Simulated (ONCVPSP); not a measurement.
# Lr, ONCV: configuration errors across variants

```
Element                 : lawrencium
Generator               : ONCVPSP 4.0.1
Type                    : optimised norm-conserving Vanderbilt (ONCV)
Functional              : PBEsol
Relativity              : fully relativistic
Frozen core             : [Xe] 4f14 5d10
Valence charge          : 25
Reference configuration : 5f14 6s2 6p6 7s2 7p1
Partial waves           : 6s+7s: rc 1.90 bohr, ncon 5, nbas 8, qcut 7.2 1/bohr, 2 projectors; 6p+7p: rc 2.15 bohr, ncon 4, nbas 8, qcut 7 1/bohr, 2 projectors; d scattering state at 0.37 Ha: rc 1.65 bohr, ncon 5, nbas 9, qcut 5.1 1/bohr, 1 projector; 5f: rc 1.20 bohr, ncon 4, nbas 9, qcut 17.3 1/bohr, 2 projectors, debl 2.2 Ha
Local potential         : polynomial inside 0.80 bohr (lpopt 3, dvloc0 0 Ha)
Core correction         : Teter function, fcfact 5.5, rcfact 1.7
```

Open shells are filled in proportion to 2j + 1.

In the d channel the program set the typed energies aside and used 0.050 Ha (j = l + 1/2; the other j can differ).

All-electron excitation energies from the reference (eV): (1) 5f14 6s2 6p6 7s2 7p0 4.000; (2) 5f14 6s2 6p6 7s1 7p0 18.848; (3) 5f14 6s2 6p6 7s1 7p2 4.713.

4 further variants failed, have other tests or too few solved ones, and are left out.

A true bound ghost makes a file unfit for plane-wave use even where its test errors are small: the radial tests pick states by their node count and pass the ghost by.

Errors AE − PS in meV (a dash: test not solved or not reliable):

```tsv
change	(1)	(2)	(3)	bound ghosts	GHOST(+) flags above zero
base	0.0	-0.2	-0.6	s, p3/2, d5/2, p1/2, d3/2	none
s: qcut 4.6	-0.1	-0.2	-0.9	s, p3/2, d5/2, p1/2, d3/2	none
s: qcut 5.9	0.0	-0.2	-0.6	s, p3/2, d5/2, p1/2, d3/2	none
s: qcut 6.7	0.0	-0.2	-0.6	s, p3/2, d5/2, p1/2, d3/2	none
s: qcut 7.4	0.0	-0.2	-0.6	s, p3/2, d5/2, p1/2, d3/2	none
```

Task: Give the same row for: s: qcut 5.2.

Result: -0.1, -0.2, -0.8; bound ghosts: s, p3/2, d5/2, p1/2, d3/2; GHOST(+) flags above zero: none.

Cost: 6 timed runs behind this took 9.9 to 12 s of wall time each (median 10 s), on one thread (processor not recorded).
